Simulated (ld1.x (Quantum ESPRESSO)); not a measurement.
# Transferability test, PAW potential for Bi

ld1.x (Quantum ESPRESSO) 7.5 input, shortened:

```
&input
   title='Bi', zed=83., rel=1, dft='PBE', iswitch=3,
   config='[Xe] 4f14 5d10 6s2 6p1'
 /
 &inputp
   pseudotype=3, lpaw=.true., tm=.true., lloc=-1, rcloc=1.60,
   nlcc=.true., new_core_ps=.true.,
   which_augfun='PSQ', rmatch_augfun_nc=.true.
 /
6
6S  1  0   2.00   0.00  2.00  2.15  0.0
6S  1  0   0.00  -1.45  2.00  2.15  0.0
5P  2  1   6.00   0.00  1.35  1.70  0.0
6P  3  1   1.00   0.00  1.35  1.70  0.0
5D  3  2  10.00   0.00  0.95  1.15  0.0
5D  3  2   0.00  -2.40  0.95  1.15  0.0
 &test
   configts(1)='5p6 5d10 6s2 6p1'
 /
```

Energies are relative to the spin-unpolarised reference configuration 5p6 5d10 6s2 6p1; without spin polarisation the order of configurations can differ from experiment. Not all tests gave a result: test run stopped at test 6 of 7 (negative rho), 2 before it not solved. Left out of the table: 5p6 5d10 6s2 6p3 (solver errors, printed error -4607 eV); 5p6 5d10 6s2 6p2 (converged, but collapsed or in another state, printed error -20.2 eV). The frozen-core shift is the all-electron ΔE with the core orbitals held at their reference shape minus the fully relaxed ΔE.

```json
{"valence configuration": "5p6 5d10 6s2 6p0", "charge": "+3", "ΔE all-electron (eV)": "23.343", "error AE − PS (meV)": "-11", "frozen-core shift (meV)": "+9.8"}
{"valence configuration": "5p6 5d9 6s2 6p4", "charge": "0", "ΔE all-electron (eV)": "1.048", "error AE − PS (meV)": "+9.7", "frozen-core shift (meV)": "-3.9"}
{"valence configuration": "5p5 5d10 6s2 6p3", "charge": "+1", "ΔE all-electron (eV)": "80.052", "error AE − PS (meV)": "-91", "frozen-core shift (meV)": "+132"}
```

Levels in the configuration 5p6 5d9 6s2 6p4:

```tsv
level	all-electron (eV)	pseudo (eV)
5p	-101.193	-101.143
5d	-31.490	-31.439
6s	-16.422	-16.393
6p	-5.577	-5.569
```

A variational frozen-core shift is positive and of second order in the change. This column holds negative values, so the frozen-core run of ld1.x carries numerical noise or an error of first order here, and the column gives no more than the rough size of the effect.

Note: ghost state, extra bound levels that the all-electron valence spectrum of the same l lacks: s at -93.1 eV. A true bound ghost makes a file unfit for plane-wave use.

Cost: the run behind this took 4.5 s on one thread (processor not recorded).
